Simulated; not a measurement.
Reactions of `[SeH][CH]1[CH2][GeH2]1`.

Calculated with an electronic-structure code (gas phase, PBE0-D4/def2-TZVP geometries, no zero-point term in ΔE). CBS: MP2 limit from def2 TZ/QZ plus the TZ coupled-cluster correction, frozen cores. This one scheme is used for every species. For Ge, Se outer-core shells are correlated without core-valence functions, which leaves a few kJ/mol of doubt a bond. Scalar relativity is left out up to krypton. One conformer a species, not always the lowest.

(1) Order these by ΔE at CCSD(T)/CBS, lowest first. (Best estimate.)
A. `[SeH][CH]1[CH2][GeH2]1` + H₂S → `S[CH]1[CH2][GeH2]1` + H₂Se
B. `[SeH][CH]1[CH2][GeH2]1` + `O=CO` → `O=C(O)[SeH]` + `[CH2]1[CH2][GeH2]1`
C. `[SeH][CH]1[CH2][GeH2]1` + `O[SiH]1CN1` → `O[Si]1([SeH])CN1` + `[CH2]1[CH2][GeH2]1`
D. `[SeH][CH]1[CH2][GeH2]1` + `CC=C=N` → `CC([SeH])=C=N` + `[CH2]1[CH2][GeH2]1`

Largest T1 diagnostic: 0.016, for `O=CO`.

Answers

(1) C (-99.7 kJ/mol), B (-13.5 kJ/mol), D (-1.4 kJ/mol), A (+6.7 kJ/mol).

Wall-clock times of runs on species here: PBE0-D4/def2-TZVP vibrational analysis (7 runs), 2.9 s to 2.1 min each. They ran on 2 threads of various AMD EPYC, Arm Neoverse and Intel Xeon processors (where recorded). Some shared hosts; development build.
